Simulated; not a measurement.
Species: Hs+. Configuration: [Rn] 5f14 6d5 7s2 (the NIST ground configuration). All-electron calculation, Dirac Kohn-Sham, PBEsol, spin-unpolarised, spherical densities, finite nucleus; open shells fill j = l - 1/2 first; Fermi nuclear charge, rms radius 5.97 fm (estimated from 0.836 A^(1/3) + 0.57 fm). Program: a radial shooting solver on a logarithmic mesh with Libxc functionals.

Normalised radial functions P(r) = r R(r) (large component), r in bohr:

r	6p1/2	6d3/2
0.001187	0.0382	0.0001
0.001382	0.0431	0.0001
0.001609	0.0485	0.0002
0.001888	0.0552	0.0002
0.002198	0.0624	0.0003
0.002579	0.0710	0.0005
0.003003	0.0805	0.0007
0.003524	0.0918	0.0009
0.004102	0.1040	0.0013
0.004775	0.1178	0.0019
0.005604	0.1338	0.0027
0.006524	0.1505	0.0037
0.007656	0.1692	0.0053
0.008913	0.1875	0.0075
0.01046	0.2062	0.0107
0.01218	0.2220	0.0149
0.01418	0.2338	0.0207
0.01663	0.2391	0.0289
0.01937	0.2338	0.0394
0.02273	0.2136	0.0536
0.02646	0.1767	0.0707
0.03105	0.1167	0.0926
0.03614	0.0393	0.1164
0.04208	-0.0539	0.1418
0.04938	-0.1592	0.1671
0.05748	-0.2502	0.1852
0.06746	-0.3134	0.1914
0.07853	-0.3192	0.1781
0.09216	-0.2495	0.1373
0.1073	-0.1087	0.0706
0.1249	0.0838	-0.0191
0.1466	0.2906	-0.1242
0.1706	0.4234	-0.2109
0.2002	0.4266	-0.2585
0.2331	0.2691	-0.2376
0.2735	-0.0340	-0.1362
0.3185	-0.3580	0.0202
0.3707	-0.5898	0.1953
0.4351	-0.6144	0.3402
0.5065	-0.3881	0.3870
0.5944	0.0511	0.3104
0.6919	0.5256	0.1273
0.812	0.9293	-0.1364
0.9453	1.1252	-0.3969
1.1	1.1192	-0.6155
1.291	0.9454	-0.7638
1.503	0.7025	-0.8149
1.764	0.4478	-0.7830
2.054	0.2557	-0.6926
2.41	0.1223	-0.5614
2.806	0.0520	-0.4259
3.267	0.0187	-0.2981
3.833	0.0051	-0.1860
4.463	0.0012	-0.1075
5.237	0.0002	-0.0537
6.097	0.0000	-0.0244
7.154	0.0000	-0.0090
8.329	0.0000	-0.0029

6p1/2: eigenvalue -80.468 eV, 4 radial nodes at r = 0.0386, 0.117, 0.269, 0.585 bohr, <r> = 1.11 bohr, 90 % of the charge inside 1.59 bohr. 6d3/2: eigenvalue -15.037 eV, 3 radial nodes at r = 0.121, 0.313, 0.750 bohr, <r> = 1.89 bohr, 90 % of the charge inside 2.88 bohr.

Time and hardware: the run behind this took 0.23 s (wall time) on one thread (processor not recorded).
